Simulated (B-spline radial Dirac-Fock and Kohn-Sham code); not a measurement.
# Elastic scattering of 354 eV electrons by the free hassium atom

The computed values come from a radial B-spline solver: relativistic (Dirac) partial waves in the static field of the Dirac-Fock atom with Furness-McCarthy exchange, without polarisation or absorption potentials.

```csv
θ (°),dσ/dΩ (a₀²/sr),Sherman function
0,114,0.000
10,31.3,-0.009
20,1.18,-0.133
30,2.63,0.081
40,1.37,0.201
50,0.0284,0.945
60,0.563,-0.336
70,0.894,-0.209
80,0.360,-0.148
90,0.0698,0.716
100,0.181,0.327
110,0.127,0.057
120,0.0846,-0.539
130,0.331,-0.183
140,0.375,-0.100
150,0.0556,-0.076
160,0.212,0.065
170,1.16,0.010
180,1.76,0.000
```

Problem. What integrated cross sections go with this distribution?

Solution. The total elastic cross section is 14.3 a₀², the first transport cross section 3.97 a₀² and the second, weighted with (3/2) sin²θ, 4.99 a₀². The mean deflection is ⟨1 − cos θ⟩ = 0.278, and 9.5 % of the collisions scatter beyond 90°.

On this grid of angles the cross section has minima near 20°, 50°, 90°, 120°, 150°, from interference among the few low partial waves with large phase shifts.
